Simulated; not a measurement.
`C[N]([SiH3])[GaH2]` + `BO` → `B[O][GaH2]` + `CN[SiH3]` at 600 K and 1 bar (ligand exchange at a Ga–N bond).

Gas-phase electronic energies from the program, PBE0-D4/def2-TZVP geometries. CCSD(T)/CBS is the MP2 limit (def2-TZVPP, def2-QZVPP) plus CCSD(T) − MP2 in def2-TZVPP, frozen cores. This one scheme is used for every species. For Ga outer-core shells are correlated without core-valence functions, which leaves a few kJ/mol of doubt a bond. Scalar relativity is left out up to krypton.

```tsv
species	CCSD(T)/CBS energy (Eh)	H − E (kJ/mol)	S (J/(mol·K))
`C[N]([SiH3])[GaH2]`	-2310.60002	284.4	456.5
`BO`	-101.80414	119.7	267.1
`B[O][GaH2]`	-2026.35181	145.6	379.8
`CN[SiH3]`	-386.04948	257.3	374.7
```

H − E and S are ideal-gas, rigid-rotor, harmonic terms from PBE0-D4/def2-TZVP, for one conformer and one mirror image of each species. 1 Eh = 2625.50 kJ/mol, R = 8.31446 J/(mol·K).

**Question.** By hand: ΔE, ΔH, ΔS and ΔG.

**Answer.** ΔE = (-2026.35181) + (-386.04948) − (-2310.60002) − (-101.80414) = 0.00287 Eh = 7.5 kJ/mol. Δ(H − E) = 145.6 + 257.3 − 284.4 − 119.7 = -1.2, so ΔH = 6.3 kJ/mol. ΔS = 379.8 + 374.7 − 456.5 − 267.1 = 30.9 J/(mol·K). ΔG = 6.3 − 600 × (30.9)/1000 = -12.2 kJ/mol.

**Question.** By hand: the equilibrium constant, and the temperature at which ΔG would vanish if ΔH and ΔS stayed fixed.

**Answer.** log₁₀ K = −ΔG/(RT ln 10) = 1.1. ΔG = 0 at ΔH/ΔS = 204 K, though so small a ΔH makes that figure unsure.

TΔS isn't small against ΔH here. A doubt of 5 kJ/mol in ΔE shifts log₁₀ K by 0.4 here. Other conformers and mirror images would add mixing entropy, several J/(mol·K) or more a flexible species. These are equilibria of isolated gas molecules and say nothing of rates. Largest T1 diagnostic: 0.016 (customary marks: 0.02 for closed shells, 0.045 for open ones).

Wall-clock times of runs on species here (5 to 12 atoms): PBE0-D4/def2-TZVPP single point (4 runs), 0.65 to 5.5 s each on 2 to 4 threads; MP2/def2-QZVPP single point (3 runs), 24 to 39 s each on 2 to 4 threads; CCSD(T)/def2-QZVPP single point, 37 s on 2 threads; PBE0-D4/def2-TZVP vibrational analysis (4 runs), 13 s to 2.8 min each on 2 to 4 threads. They ran on Arm Neoverse N1 or Arm Neoverse V2 (where recorded). Some hosts were shared, and the program was a development build.
